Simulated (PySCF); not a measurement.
SMILES C[CH2][Al]([CH3])[N](C)C (C5H14AlN), GFN2-xTB optimised geometry. Atoms within 1.6 Å of the plane z = 0.0 Å (x, y, z in Å): Al1 (-0.48, 0.46, 0.00), C2 (-1.60, 2.11, 0.00), H3 (-0.98, 3.02, -0.01), H4 (-2.25, 2.18, 0.88), H5 (-2.26, 2.17, -0.87), C6 (1.53, 0.46, 0.00), C7 (2.12, 1.88, 0.01), H8 (1.92, -0.08, -0.87), H9 (1.92, -0.09, 0.87), H10 (1.80, 2.43, 0.89), H11 (1.80, 2.43, -0.87), H12 (3.21, 1.85, 0.01), N13 (-1.30, -1.15, 0.00), C14 (-2.74, -1.32, 0.01), C15 (-0.60, -2.42, 0.00), H16 (-3.08, -1.88, -0.88), H17 (-3.07, -1.88, 0.90), H18 (-3.21, -0.34, 0.01), H19 (-0.85, -3.02, 0.88), H20 (-0.86, -3.02, -0.89), H21 (0.47, -2.24, -0.01).

Method: PySCF 2.14.0 with B3LYP/def2-SVP. Cells within 0.4 Å of a nucleus heavier than hydrogen are left out (blank, or x).

Map of the Laplacian of the electron density (e/bohr⁵), clipped to [-1.50, 1.50] on the plane z = 0.0 Å:

```
|55555555555555555555555555555|
|55555555555555555555555555555|
|55555555555555555555555555555|
|55555555555555555555555555555|
|55555555555555555555555555555|
|55555555555555555555555555555|
|55555555555345555555555555555|
|55555555554135555555555555555|
|5555555555x355555554555555555|
|555555555xx45555555xx20455555|
|5555555555334555554xx43555555|
|55555555554467555533555555555|
|5555555555569x9543x3555555555|
|555555555558xx954xx6555555555|
|55555545555599954455555555555|
|55555404555455555555555555555|
|55555522554x45555555555555555|
|5555556x73xx55555555555555555|
|5555555x544045555555555555555|
|55555555556424435555555555555|
|555555555555xx104555555555555|
|555555555555xx555555555555555|
|55555555555555555555555555555|
|55555555555555555555555555555|
|55555555555555555555555555555|
|55555555555555555555555555555|
|55555555555555555555555555555|
|55555555555555555555555555555|
|55555555555555555555555555555|
```
Scale: ten equal steps from -1.50 (start of '0') to 1.50 (end of '9'), in the order '0123456789'; x runs from -5.50 to 5.50, y from -5.50 (bottom) to 5.50 (top).
